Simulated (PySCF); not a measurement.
Job file and geometry (Å, from PBE0-D3(BJ)/def2-SVP) of an NMR shielding run on Mo(C5H4Me)2H2 ([H][Mo+2]12345678([H])(<-[cH]9[cH]->1[cH]->2[c-]->3(C)[cH]->49)<-[cH]1[cH]->5[cH]->6[c-]->7(C)[cH]->81, C12H16Mo), GIAO PBE0/pcSseg-1 Mo:def2-TZVP NMR shielding, core potentials past Kr, else non-relativistic, gas phase in PySCF 2.14.0, density-fitted response routines; density fitting, a coarse starting grid and PySCF grid level 2 are the driver's defaults:

```
$ OMP_NUM_THREADS=2 python probes_run.py task.json out

{"job": {"kind": "nmr", "xc": "PBE0", "basis": {"default": "pcSseg-1", "Mo": "def2-TZVP"}}, "charge": 0, "multiplicity": 1}
Mo    -0.294526    -0.348832    -0.030177
C      0.487543    -0.054624     2.151832
C      1.816561     0.449371     2.608328
C     -0.680386     0.731848     1.925108
C     -1.759582    -0.163775     1.627076
C     -1.257913    -1.504948     1.651657
C      0.127170    -1.419197     1.974114
H      2.628804    -0.204214     2.262851
H      1.849019     0.483173     3.710032
H      2.009264     1.462259     2.229875
H     -0.739750     1.814227     2.020688
H     -2.793812     0.126948     1.454846
H     -1.827141    -2.421481     1.515605
H      0.806711    -2.262271     2.080412
C      0.240960     0.550218    -2.122184
C      1.511449     1.197756    -2.564864
C     -0.103247    -0.819651    -2.285382
C     -1.444680    -1.026855    -1.848961
C     -1.933028     0.244247    -1.404216
C     -0.888986     1.214163    -1.561375
H      1.748097     2.071727    -1.943369
H      1.417645     1.535085    -3.610452
H      2.355634     0.497676    -2.506394
H      0.557110    -1.583845    -2.690302
H     -2.001950    -1.958431    -1.913495
H     -2.940676     0.449064    -1.048471
H     -0.955046     2.281114    -1.358415
H      1.248458     0.296689    -0.029040
H      0.696808    -1.679611    -0.264778
```

Task: What does the program print?

Result: 
```
coarse grid: 109888 points
cycle   1  E = -533.8400203942  dE = -3.846e+00  |g| = 1.711e+00  |ddm| = 6.936e+00
cycle   2  E = -529.7440534448  dE =  4.096e+00  |g| = 3.692e+00  |ddm| = 2.122e+01
cycle   3  E = -534.4307343051  dE = -4.687e+00  |g| = 6.285e-01  |ddm| = 2.101e+01
cycle   4  E = -534.4962756220  dE = -6.554e-02  |g| = 3.542e-01  |ddm| = 9.647e-01
cycle   5  E = -534.5245178909  dE = -2.824e-02  |g| = 1.212e-01  |ddm| = 5.384e-01
cycle   6  E = -534.5276472357  dE = -3.129e-03  |g| = 3.268e-02  |ddm| = 1.514e-01
cycle   7  E = -534.5278614180  dE = -2.142e-04  |g| = 1.418e-02  |ddm| = 5.274e-02
cycle   8  E = -534.5279052268  dE = -4.381e-05  |g| = 2.191e-03  |ddm| = 1.408e-02
cycle   9  E = -534.5279064069  dE = -1.180e-06  |g| = 6.889e-04  |ddm| = 2.815e-03
final grid: 234856 points
cycle  10  E = -534.5281589221  dE = -3.954e-07  |g| = 1.436e-03  |ddm| = 9.918e-03
cycle  11  E = -534.5281553437  dE =  3.578e-06  |g| = 4.258e-03  |ddm| = 4.931e-03
cycle  12  E = -534.5281593578  dE = -4.014e-06  |g| = 4.891e-04  |ddm| = 3.718e-03
cycle  13  E = -534.5281594119  dE = -5.411e-08  |g| = 1.077e-04  |ddm| = 6.232e-04
cycle  14  E = -534.5281594144  dE = -2.494e-09  |g| = 2.864e-05  |ddm| = 1.693e-04
cycle  15  E = -534.5281594146  dE = -2.360e-10  |g| = 1.111e-05  |ddm| = 5.824e-05
converged SCF energy = -534.5281594146

GIAO shielding tensors (ppm)
atom      isotropic    diamagn.    paramagn.     s11        s22        s33       span
  0 Mo         nan         nan         nan        nan        nan        nan        nan
  1 C       76.654     260.634    -183.980     30.958     42.785    156.218    125.260
  2 C      164.633     242.846     -78.213    146.709    157.116    190.074     43.365
  3 C      109.900     247.804    -137.903     60.852    113.666    155.183     94.330
  4 C      111.391     253.695    -142.304     68.655    102.651    162.865     94.210
  5 C      114.871     254.858    -139.987     68.905    114.368    161.342     92.436
  6 C       96.787     252.190    -155.402     43.637     90.737    155.988    112.351
  7 H       29.496      29.423       0.073     23.221     27.437     37.830     14.609
  8 H       29.350      25.465       3.885     23.168     24.951     39.931     16.763
  9 H       29.430      29.729      -0.299     22.983     27.866     37.440     14.458
 10 H       26.764      33.810      -7.046     20.516     23.495     36.281     15.765
 11 H       27.592      34.671      -7.079     19.256     25.355     38.165     18.910
 12 H       27.019      33.449      -6.430     19.788     23.086     38.183     18.395
 13 H       26.653      34.504      -7.851     20.062     23.418     36.480     16.417
 14 C       76.134     260.608    -184.475     30.114     41.966    156.321    126.207
 15 C      164.655     242.898     -78.243    146.812    157.138    190.016     43.204
 16 C       97.070     252.132    -155.062     44.461     90.621    156.129    111.668
 17 C      114.776     254.773    -139.997     68.727    114.560    161.041     92.313
 18 C      111.538     253.713    -142.174     68.763    102.778    163.074     94.311
 19 C      109.404     247.756    -138.351     60.334    112.798    155.080     94.746
 20 H       29.418      29.751      -0.333     22.974     27.872     37.409     14.434
 21 H       29.345      25.479       3.866     23.176     24.956     39.904     16.729
 22 H       29.494      29.424       0.070     23.232     27.434     37.815     14.583
 23 H       26.690      34.484      -7.795     20.093     23.452     36.525     16.432
 24 H       27.003      33.463      -6.460     19.820     23.058     38.130     18.310
 25 H       27.604      34.686      -7.083     19.269     25.376     38.166     18.898
 26 H       26.774      33.847      -7.073     20.599     23.481     36.243     15.644
 27 H       40.250      36.383       3.867     28.628     45.479     46.644     18.015
 28 H       39.203      33.570       5.633     29.743     43.380     44.487     14.744
```

Task: Turn these shieldings into chemical shifts. δ = σ(ref) − σ, references computed at the same level: $^{13}$C (σref 184.41), $^{1}$H (σref 31.27) against TMS.

Result: Averaging equivalent atoms: C 1/14: 108.0; C 3/6/16/19: 81.1; C 4/5/17/18: 71.3; C 2/15: 19.8; H 10/13/23/26: 4.55; H 11/12/24/25: 3.96; H 7/8/9/20/21/22: 1.84; H 27/28: -8.46 ppm. No reference was computed at this level for Mo. 

Mo is described by an effective core potential, so it has no shielding of its own here; spin–orbit effects on the atoms bonded to it, which can be large, are absent, and the values of these neighbours are rough.

Size and cost of the density-fitted run: 324 basis functions; peak memory 2.7 GiB.

Run time: the PBE0/pcSseg-1 Mo:def2-TZVP NMR shielding run behind this (29 atoms in its input) took 65 s of wall time on 2 threads of AMD EPYC 9R45. The host was shared with other jobs, which can slow a run.
